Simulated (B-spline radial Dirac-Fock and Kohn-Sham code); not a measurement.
# Mt⁹⁴⁺: scattering cross sections and density moments

System: Mt⁹⁴⁺, configuration [Ne] 3s2 3p3 (predicted ground configuration).

Input of the calculation (task.json; shells as n, l, electrons):

```json
{"items": [{
  "Z": 109,
  "q": 94,
  "cfg": [[1, 0, 2], [2, 0, 2], [2, 1, 6], [3, 0, 2], [3, 1, 3]],
  "A": 277,
  "rrms": 6.0196,
  "do": ["scatter"],
  "s": [0.0, 0.05, 0.1, 0.15, 0.2, 0.25, 0.3, 0.35, 0.4, 0.45, 0.5, 0.6, 0.7, 0.8, 0.9, 1.0, 1.1, 1.2, 1.4, 1.6, 1.8, 2.0, 2.5, 3.0, 3.5, 4.0, 5.0, 6.0],
  "pz": [0, 0.1, 0.14, 0.21, 0.3, 0.43, 0.63, 0.9, 1.3, 1.9, 2.7, 3.9, 5.7, 8.2, 12.0, 17.0, 25.0, 35.0, 51.0, 74.0, 110.0],
  "hv_scatter": [2000, 5000, 10000, 17479.3, 20000, 50000, 500000, 1000000]
}]}
```

Command: `python xray_run.py task.json out`

The computed values come from a B-spline atomic structure program: relativistic Hartree-Fock (Dirac-Fock) wave functions, averaged over the configuration.

| Quantity | Value |
| --- | --- |
| Sum of ⟨r⟩ | 0.8955 bohr |
| Sum of ⟨r²⟩ | 0.08655 bohr² |
| Sum of ⟨1/r⟩ | 723.22 per bohr |
| Langevin diamagnetic susceptibility | -0.0685 × 10⁻⁶ cm³/mol |
| Lamb shielding (α²/3)Σ⟨1/r⟩ | 12840 ppm |

Coherent scattering is the Thomson cross section weighted by f₀², without anomalous dispersion; incoherent scattering is Klein-Nishina weighted by S. The Lamb formula is the non-relativistic shielding expression. Electron correlation is left out. A dash stands where the photon energy is too low for the impulse approximation behind that column.

| hν (keV) | coherent (b) | incoherent (b) | incoherent per electron (b) |
| --- | --- | --- | --- |
| 2 | 149.5 | – | – |
| 5 | 148.7 | – | – |
| 10 | 145.7 | – | – |
| 17.4793 | 138.0 | – | – |
| 20 | 134.8 | – | – |
| 50 | 90.10 | – | – |
| 500 | 4.484 | 3.651 | 0.243 |
| 1000 | 1.321 | 2.929 | 0.195 |

Incoherent scattering overtakes coherent scattering between 500 and 1000 keV.
